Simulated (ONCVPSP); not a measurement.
americium: excitation energies, all-electron against ONCV

ONCVPSP 4.0.1 input, shortened (lines: element, Z, core and valence counts, functional; n l f; lmax; l rc ep ncon nbas qcut; lloc lpopt rc5 dvloc0; l nproj debl; icmod fcfact rcfact), LDA (Perdew-Wang 92), fully relativistic:

```
  Am 95.00   13    5  -001012      upf
    1    0    2.00
    2    0    2.00
    2    1    6.00
    3    0    2.00
    3    1    6.00
    3    2   10.00
    4    0    2.00
    4    1    6.00
    4    2   10.00
    4    3   14.00
    5    0    2.00
    5    1    6.00
    5    2   10.00
    5    3    6.00
    6    0    2.00
    6    1    6.00
    6    2    1.00
    7    0    2.00
    3
    0    2.00    0.00    4    7    5.30
    1    2.20    0.00    4    7    6.60
    2    3.35    0.00    3    8    4.10
    3    1.80    0.00    4    9   10.90
    4    3    1.80    0.00
    0    3    1.40
    1    2    3.90
    2    2    3.00
    3    2    3.20
    3    3.50    1.40
```

Open shells are filled in proportion to 2j + 1.

Energies are relative to the spin-unpolarised reference configuration 5f6 6s2 6p6 6d1 7s2; without spin polarisation the order of configurations can differ from experiment. Not all tests gave a result: 1 of 4 tests not solved or not reliable.

```tsv
valence configuration	charge	ΔE all-electron (eV)	error AE − PS (meV)
5f7 6s2 6p6 6d0 7s2	0	-2.412	-16
5f7 6s2 6p6 6d0 7s1	+1	4.247	-9.6
5f7 6s2 6p6 6d0 7s0	+2	16.394	+0.2
```

Levels in the configuration 5f7 6s2 6p6 6d0 7s1:

| level | all-electron (eV) | pseudo (eV) |
| --- | --- | --- |
| 5f j=7/2 | -8.419 | -8.418 |
| 5f j=5/2 | -9.583 | -9.583 |
| 6s j=1/2 | -57.194 | -57.094 |
| 6p j=3/2 | -26.909 | -26.913 |
| 6p j=1/2 | -37.606 | -37.540 |
| 7s j=1/2 | -9.340 | -9.333 |

Timing: the ONCVPSP run behind this took 13 s (wall time) on one thread (processor not recorded).
